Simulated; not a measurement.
Values are calculated unless marked as measured or tabulated.
Task: These are the eigenvalues of the occupied orbitals of an atom or ion with whole-number occupations (hartree). Level of theory: Dirac Kohn-Sham, PBE, spin-unpolarised, spherical densities, point nucleus (a radial shooting solver on a logarithmic mesh with Libxc functionals).

1s1/2: -4727.790
2s1/2: -897.7510
2p1/2: -866.4656
2p3/2: -692.1040
3s1/2: -229.9724
3p1/2: -215.8238
3p3/2: -175.1930
3d3/2: -153.3203
3d5/2: -145.2927
4s1/2: -60.33355
4p1/2: -53.89283
4p3/2: -43.07234
4d3/2: -32.98457
4d5/2: -31.02682
4f5/2: -17.74531
4f7/2: -17.21677
5s1/2: -13.94449
5p1/2: -11.36836
5p3/2: -8.67676
5d3/2: -4.93078
5d5/2: -4.52963
6s1/2: -2.32642
6p1/2: -1.56537
6p3/2: -1.12668
5f5/2: -0.54519
5f7/2: -0.49407
7s1/2: -0.38543

Which element is it, and in what charge state? The configuration may be excited. Open shells, if any, fill j = l - 1/2 first.

Result: Z = 96, curium, charge +1: Cm+ in [Rn] 5f7 7s2. The list shows which subshells hold electrons but not how many an open one holds; the 1s level, -4727.8 hartree, gives Z - s = 97.2 by -(Z - s)^2/2, which with screening and relativity narrows Z to a few neighbours, and the depths of the outer levels then fix element, charge and occupations together.

Cost: the run behind this took 0.29 s of wall time on one thread (processor not recorded).
